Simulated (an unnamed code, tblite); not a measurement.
Cost and result up the ladder for C9H16, a cluster cut from hexagonal diamond (25 atoms). Charge 0, multiplicity 1. Geometry: PBE-D4/def2-SVP.

```xyz
25

C     1.169    0.056   -0.936
C     0.008    1.069   -0.895
C    -1.219   -1.189   -1.158
C    -1.359    0.340   -1.101
C     0.068    1.829    0.447
C     0.975   -0.979    0.189
C    -0.376   -1.742    0.001
C     1.048   -0.247    1.546
C     0.012    0.881    1.654
H     1.224   -0.442   -1.926
H     2.137    0.585   -0.802
H     0.147    1.808   -1.712
H    -0.751   -1.479   -2.123
H    -2.223   -1.664   -1.160
H    -1.847    0.699   -2.031
H    -2.056    0.612   -0.278
H     1.014    2.415    0.482
H    -0.759    2.570    0.503
H     1.808   -1.711    0.151
H    -0.185   -2.822   -0.167
H    -0.969   -1.689    0.941
H     2.070    0.178    1.666
H     0.913   -0.971    2.379
H    -1.007    0.442    1.732
H     0.159    1.450    2.597
```

The unnamed code on 2 threads of AMD EPYC 7R13 on a shared host and a share (18 GiB) of an NVIDIA H100 80GB HBM3; xTB runs through tblite. Times are rough, summed over both states, and most runs start from the orbitals of an earlier one. PBE0-D4/def2-TZVP serves as the yardstick here, not as an exact answer. The other state is a triplet.

The xTB rows come from tblite. HOMO above LUMO, or a gap near zero within one spin, warns that the state may not be the lowest or that an electron is smeared out.

xTB has no spin-polarisation term.

| level | functions | wall time | vertical triplet (eV) | difference from PBE0-D4/def2-TZVP (eV) | remarks |
| --- | --- | --- | --- | --- | --- |
| GFN2-xTB | 52 | – | 11.96 | 4.44 | – |
| GFN1-xTB | 68 | – | 8.76 | 1.24 | – |
| PBE-D4/def2-TZVP (with forces) | 375 | 11 s | 6.74 | -0.78 | gap within one spin near zero (triplet) |
| PBE0-D4/def2-TZVP | 375 | 19 s | 7.52 | 0.00 | – |
